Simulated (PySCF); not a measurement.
## Optical rotation: SMILES C[C@H]1CCC[AsH]C1, C₆H₁₃As

Geometry:
```csv
atom,x (Å),y (Å),z (Å)
C1,-2.247,-0.704,-0.336
C2,-0.916,-0.155,0.179
C3,0.238,-1.038,-0.297
C4,1.564,-0.704,0.380
C5,2.105,0.662,-0.014
As6,0.893,2.160,0.441
C7,-0.738,1.291,-0.267
H8,-2.399,-1.727,0.002
H9,-3.076,-0.099,0.025
H10,-2.266,-0.696,-1.424
H11,-0.938,-0.182,1.277
H12,0.346,-0.940,-1.381
H13,-0.010,-2.081,-0.081
H14,2.299,-1.473,0.118
H15,1.426,-0.741,1.466
H16,2.277,0.698,-1.095
H17,3.074,0.829,0.468
H18,0.663,1.691,1.860
H19,-1.609,1.881,0.036
H20,-0.689,1.338,-1.361
```

Computed with TDDFT CAM-B3LYP/def2-SVPD circular dichroism and optical rotation, one conformer, gas phase in PySCF. Geometry: GFN2-xTB.

The calculation is non-relativistic, which matters for the atoms heavier than Zn. States above about 7.9 eV (minus the energy of the highest occupied orbital) lie near or above the ionisation threshold and depend on the basis.

Stereocentres: C2 S.

Give the optical rotatory dispersion at 633, 589.3, 546, 436, 405, 365, 355 nm.

[α] in deg dm⁻¹ (g/mL)⁻¹:
| λ (nm) | origin-invariant length gauge | modified velocity gauge | length gauge (centre of mass) | isotropic polarisability (au) |
| --- | --- | --- | --- | --- |
| 633 | +13.9 | +10.3 | +13.6 | 102.2 |
| 589.3 | +16.5 | +12.1 | +16.1 | 102.6 |
| 546 | +19.7 | +14.5 | +19.2 | 103.1 |
| 436 | +34.8 | +25.4 | +33.9 | 105.3 |
| 405 | +42.5 | +30.9 | +41.4 | 106.3 |
| 365 | +57.3 | +41.4 | +55.8 | 108.1 |
| 355 | +62.3 | +45.0 | +60.7 | 108.7 |

And for the mirror image at 589.3 nm?

-16.5 deg dm⁻¹ (g/mL)⁻¹ (origin-invariant length gauge): the same size and the opposite sign.

What is the molar rotation [Φ] = [α]·M/100 of the geometry above at 589.3 nm?

With M = 160.09 g/mol, +26.4 deg cm² dmol⁻¹ (origin-invariant length gauge).

The first excitation lies at 6.29 eV (197 nm) with R = -2.8 × 10⁻⁴⁰ esu² cm² (velocity form).

The PySCF run behind this (20 atoms in its input) took 3.1 min of wall time on one thread of Arm Neoverse V2, with a peak memory of 1.3 GiB. The host was shared with other jobs, which can slow a run.
